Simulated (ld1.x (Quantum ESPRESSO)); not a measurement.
**Scattering properties, TM potential for Am**

Am, norm-conserving Troullier–Martins (Kleinman–Bylander form), made with ld1.x (Quantum ESPRESSO) 7.5 (PBE, fully relativistic). Core [Xe] 4f14 5d10 5f7, reference 6s2 6p6 6d0 7s2 7p0. Waves: 6p (bound): rc 1.95 bohr; 6d (bound, empty): rc 4.05 bohr; 6s (bound): rc 1.35 bohr. Local part: the s channel. Core correction: a·sin(br)/r model core inside 1.12 bohr.

Open shells are filled in proportion to 2j + 1 (rel_dist='average').

Occupied shells without a wave of their own: 7s. They enter only through the test configuration that unscreens the potential, and ld1.x also counts them in the model core charge.

The phase is arctan(r·u′/u) with u = r·R(r), unwrapped; energies in Ry, scanned from -6 to 5 Ry. A pole is an energy at which the radial function vanishes at the test radius. The pseudo phase is shifted by a multiple of π to meet the all-electron one at the reference energy, and phase errors are pseudo minus all-electron; the curves can meet again beyond the range given. Levels narrower than the energy grid can be missing from the lists of poles.

**Question.** For each channel, where are the poles, and over which energies does the pseudopotential scatter like the atom?

**Answer.**

```csv
channel,radius (bohr),reference energy (Ry),"poles, all-electron","poles, pseudo",unbroken range about the reference energy with phases within 0.05 rad,phase error 1 Ry above the reference energy (rad)
s,4.38,-3.72,"0.23, 3.33","0.22, 3.23",below 1.2,+0.000
p1/2,4.38,-2.28,"0.77, 4.04","0.76, 3.95",below 1.9,-0.000
p3/2,4.38,-1.50,"-1.48, 1.15, 4.66","-1.48, 1.12, 4.45",below 2.2,-0.001
d3/2,4.38,-0.11,"0.11, 2.36","0.11, 2.41",below 0.9,+0.033
d5/2,4.38,-0.08,"0.18, 2.47","0.18, 2.48",below 3.9,+0.012
```

ld1.x takes every shell without a wave as core, so the model core holds the 7s electrons as well and exchange and correlation see them twice. This cancels in the reference configuration, but the file is broken for other ones, and its errors say nothing about a proper core correction.

Phases in the s channel:

```
E (Ry)  all-electron  pseudo
 -6.00         1.474   1.474
 -5.74         1.472   1.472
 -5.48         1.469   1.469
 -5.22         1.467   1.467
 -4.96         1.464   1.464
 -4.70         1.460   1.460
 -4.44         1.457   1.457
 -4.18         1.453   1.453
 -3.92         1.448   1.448
 -3.66         1.445   1.445
 -3.40         1.439   1.439
 -3.14         1.432   1.432
 -2.88         1.425   1.425
 -2.62         1.416   1.416
 -2.36         1.406   1.406
 -2.10         1.393   1.393
 -1.84         1.376   1.376
 -1.58         1.354   1.354
 -1.32         1.321   1.321
 -1.06         1.268   1.267
 -0.80         1.159   1.158
 -0.54         0.804   0.793
 -0.28        -0.811  -0.845
 -0.02        -1.417  -1.427
  0.24        -1.573  -1.580
  0.50        -1.660  -1.667
  0.76        -1.738  -1.749
  1.02        -1.844  -1.864
  1.28        -2.065  -2.126
  1.54        -2.881  -3.144
  1.80        -4.104  -4.199
  2.06        -4.432  -4.465
  2.32        -4.553  -4.571
  2.58        -4.617  -4.629
  2.84        -4.658  -4.669
  3.10        -4.689  -4.699
  3.36        -4.715  -4.725
  3.62        -4.739  -4.750
  3.88        -4.763  -4.777
  4.14        -4.789  -4.808
  4.40        -4.822  -4.851
  4.66        -4.870  -4.921
  4.92        -4.952  -5.076
```

Run time: the run behind this took 3.1 s (wall time) on one thread (processor not recorded).
